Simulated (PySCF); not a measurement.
## Electron correlation in Xe²⁺ (xenon, charge +2)

[Kr] 4d10 5s2 5p3 6s1, high-spin 5S determinant (an excited configuration). All numbers are calculated (PySCF 2.14, a scalar-relativistic core potential, in aug-cc-pVQZ-PP with ECP28MDF). Frozen: 4s2 4p6 4d10; 6 electrons correlated.

```tsv
level	correlation energy (mhartree)
CCSD	-105.33
(T)	-3.96
CCSD(T)	-109.29
```

Diagnostics: T1 = 0.0096, D1 = 0.0330, largest double amplitude 0.043.

Q: Is a single reference adequate?

A: Yes, within this model without spin-orbit coupling: T1 lies below 0.03 and no double amplitude reaches 0.07.
